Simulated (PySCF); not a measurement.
Species: Cu(SMe2)F, C₂H₆CuFS (singlet state).
Structure used (PBE0-D3(BJ)/def2-SVP), in Å, numbered top down from 1:
```
atom  x, y, z in Å
Cu1    0.9801   -0.3249   -1.9090
S2     0.8399   -0.2780    0.2514
C3    -0.6310   -1.2641    0.6199
C4     0.2291    1.3869    0.6118
H5    -1.4858   -0.9405    0.0112
H6    -0.8691   -1.1902    1.6906
H7    -0.3841   -2.3051    0.3727
H8    -0.6599    1.6175    0.0095
H9     0.0065    1.4771    1.6847
H10    1.0350    2.0831    0.3478
F11    1.0373   -0.3473   -3.6597
```

Mulliken charges (e) from the PBE0/pcSseg-1 (pcSseg-2 on Cu) density (PySCF), one withheld:

| atom | bonded to | charge |
| --- | --- | --- |
| Cu1 | S2 F11 | +0.3541 |
| S2 | Cu1 C3 C4 | ? |
| C3 | S2 H5 H6 H7 | -0.3612 |
| C4 | S2 H8 H9 H10 | -0.3611 |
| H5 | C3 | +0.1656 |
| H6 | C3 | +0.1606 |
| H7 | C3 | +0.1773 |
| H8 | C4 | +0.1655 |
| H9 | C4 | +0.1609 |
| H10 | C4 | +0.1771 |
| F11 | Cu1 | -0.5903 |

(1) What is the charge on S2?

(2) Add each hydrogen's charge to the atom that carries it.

(3) Across which bond do the charges differ most?

(4) Take the bonds between elements whose Pauling electronegativities differ by more than 0.25. In how many does the more electronegative atom carry the lower charge?

(5) How much positive and how much negative charge does this set hold in all?

Answers

(1) The charges add up to the total charge, 0. The others sum to +0.0485, which leaves -0.0485 e for S2 (sulfur bonded to 2 C and Cu).

(2) C3 +0.1423, C4 +0.1424. Atoms without hydrogen keep their charges.

(3) Cu1–F11: +0.3541 on Cu1 against -0.5903 on F11, a difference of 0.9444 e. The lower charge is on the more electronegative element of the two (Pauling values: F 3.98, Cu 1.90).

(4) In 8 of 8.

(5) +1.3611 e on 7 atoms and -1.3611 e on 4.

The Mulliken scheme gives each basis function's population to the atom it is centred on and halves the overlap population of two atoms between them. Isolated species at its PBE0-D3(BJ)/def2-SVP geometry, gas phase.

Run time: a run of the PBE0/pcSseg-1 Cu:pcSseg-2 NMR shielding calculation behind this (11 atoms in its input) took 72 s of wall time on one thread of AMD EPYC, with a peak memory of 1 GiB. The host was shared with other jobs, which can slow a run.
